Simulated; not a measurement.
Reaction (ligand exchange at the Sb–O bond): `C#C[O][SbH2]` + HI → `[SbH2][I]` + `C#CO`

Program: an electronic-structure code. Geometries: PBE0-D4/def2-TZVP. ΔE: electronic, gas phase. CBS: MP2 limit from def2 TZ/QZ plus the TZ coupled-cluster correction, frozen cores. This one scheme is used for every species. Functionals use def2-TZVPP. HSE06 is defined as in plane-wave codes. Elements past krypton have def2 core potentials. For I, Sb outer-core shells are correlated without core-valence functions, which leaves a few kJ/mol of doubt a bond. Each species was taken in one conformer, which may not be the lowest.

CCSD(T)/CBS gives -0.77 eV.

Problem. Another level gave -0.77 eV. Which?
A. RPA@PBE/def2-TZVPP
B. HSE06/def2-TZVPP
C. revPBE/def2-TZVPP
D. revPBE-D4/def2-TZVPP

Solution. C. revPBE -0.77, revPBE-D4 -0.69, HSE06 -0.84, RPA@PBE/def2-TZVPP -0.57 eV.

Problem. What do rigid-rotor, harmonic-oscillator terms from PBE0-D4/def2-TZVP frequencies (298.15 K, 1 bar) make of the CCSD(T)/CBS value? (An estimate is asked.)

Solution. The program gave: ΔZPE = +0.12 eV, ΔH = -0.66 eV, ΔS = 15 J/(mol·K), ΔG = -0.71 eV.

Largest T1 diagnostic among the species: 0.015.

Leaving LDA and LC-ωPBE aside and taking each functional with its dispersion term where it has one, the values, not all of them listed here, spread over 0.26 eV, from HSE06-D4 to B97M-V. In def2-TZVPP, CCSD(T) changes the Hartree–Fock value by +0.16 eV (the triples alone add +0.02 eV) and MP2 changes it by +0.10 eV. From r2SCAN to r2SCAN0 (25 % exact exchange), in def2-TZVPP and without D4, ΔE moves by −0.09 eV.

CCSD(T)/CBS has its own doubt, a few kJ/mol and more with outer-core shells, so smaller differences from it don't rank the levels.

Wall-clock times of runs on species here (2 to 7 atoms): revPBE-D4/def2-TZVPP single point (4 runs), 0.3 to 1.7 s each; PBE0-D4/def2-TZVPP single point (4 runs), 0.35 to 2 s each; PBE0-D4/def2-TZVP relaxation (4 runs), 2 to 22 s each; PBE0-D4/def2-TZVP vibrational analysis (4 runs), 3.6 to 75 s each. They ran on 2 to 4 threads of various AMD EPYC and Arm Neoverse processors (where recorded). Some hosts were shared, so the times are rough. The program was a development build.
